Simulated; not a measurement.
Reaction (substitution at a C–Si bond): `C[Si](O)(F)[SiH3]` + `[Cl][SnH2][SeH]` → `C[Se][SnH2][Cl]` + `O[SiH](F)[SiH3]`

Program: an electronic-structure code. Geometries: PBE0-D4/def2-TZVP. ΔE: electronic, gas phase. CCSD(T)/CBS is the MP2 limit (def2-TZVPP, def2-QZVPP) plus CCSD(T) − MP2 in def2-TZVPP, frozen cores. Functionals use def2-TZVPP. Elements past krypton have def2 core potentials. For Se, Sn outer-core shells are correlated without core-valence functions, which leaves a few kJ/mol of doubt a bond. Scalar relativity is left out up to krypton. One conformer a species, not always the lowest.

`C[Si](O)(F)[SiH3]`:

```xyz
12

C    -0.586    1.501    0.636
Si    0.153   -0.200    0.557
O    -0.858   -1.341    1.162
F     1.486   -0.152    1.454
Si    0.729   -0.935   -1.591
H     0.111    2.245    0.241
H    -0.817    1.777    1.669
H    -1.508    1.553    0.052
H    -1.268   -1.191    2.016
H     1.710    0.005   -2.198
H    -0.481   -0.968   -2.456
H     1.330   -2.294   -1.544
```

`[Cl][SnH2][SeH]`:

Z-matrix (Å, degrees):
```
Sn
Se 1 2.513
Cl 1 2.334 2 109.4
H 1 1.698 2 108.0 3 -115.5
H 1 1.700 2 111.5 3 116.0
H 2 1.469 1 91.5 3 -77.0
```

`C[Se][SnH2][Cl]`:

Z-matrix (Å, degrees):
```
C
Se 1 1.960
H 1 1.089 2 105.9
H 1 1.088 2 110.0 3 -118.4
H 1 1.088 2 110.7 3 118.6
Sn 2 2.501 1 96.2 3 177.0
Cl 6 2.342 2 107.3 1 -58.5
H 6 1.704 2 112.1 1 54.7
H 6 1.700 2 110.5 1 -175.5
```

`O[SiH](F)[SiH3]`:

```xyz
9

O     0.945   -1.554    0.594
Si    0.876   -0.098   -0.149
F     1.293   -0.243   -1.690
Si   -1.343    0.629   -0.014
H     1.804   -1.944    0.768
H     1.878    0.835    0.435
H    -1.490    1.920   -0.738
H    -1.711    0.834    1.412
H    -2.253   -0.379   -0.619
```

```tsv
level	ΔE (eV)
r2SCAN-D4	0.65
HF/def2-SVP	0.64
```

Question: What does CCSD(T)/CBS give? (Best estimate.)

Answer: Computed: +0.59 eV. The listed levels differ from it by 0.06, 0.05 eV.

Question: What do rigid-rotor, harmonic-oscillator terms from PBE0-D4/def2-TZVP frequencies (298.15 K, 1 bar) make of the CCSD(T)/CBS value? (Best estimate.)

Answer: the program gave: ΔZPE = +0.05 eV, ΔH = +0.63 eV, ΔS = 1 J/(mol·K), ΔG = +0.63 eV. Modes under 50 cm⁻¹ make the entropy rough.

Largest T1 diagnostic among the species: 0.013.

Leaving LDA and LC-ωPBE aside and taking each functional with its dispersion term where it has one, the values, not all of them listed here, spread over 0.11 eV, from BLYP-D4 to B97M-V. LDA lies +0.08 eV from PBE without D4. From BLYP to BHLYP (50 % exact exchange), in def2-TZVPP and without D4, ΔE moves by +0.05 eV.

CCSD(T)/CBS has its own doubt, a few kJ/mol and more with outer-core shells, so smaller differences from it don't rank the levels.

Wall-clock times of runs on species here (6 to 12 atoms): BLYP-D4/def2-TZVPP single point (4 runs), 2 to 3.4 s each; PBE0-D4/def2-TZVPP single point (4 runs), 2.9 to 4.4 s each; r2SCAN-D4/def2-TZVPP single point (4 runs), 3.9 to 18 s each; B97M-V/def2-TZVPP single point (4 runs), 6.5 to 21 s each; PBE0-D4/def2-TZVP relaxation (4 runs), 21 s to 7.6 min each; CCSD(T)/def2-TZVPP single point (4 runs), 73 s to 4.7 min each. They ran on 2 to 4 threads of Arm Neoverse V1 or Arm Neoverse V2 (where recorded). Some hosts were shared with other jobs. The program was a development build.
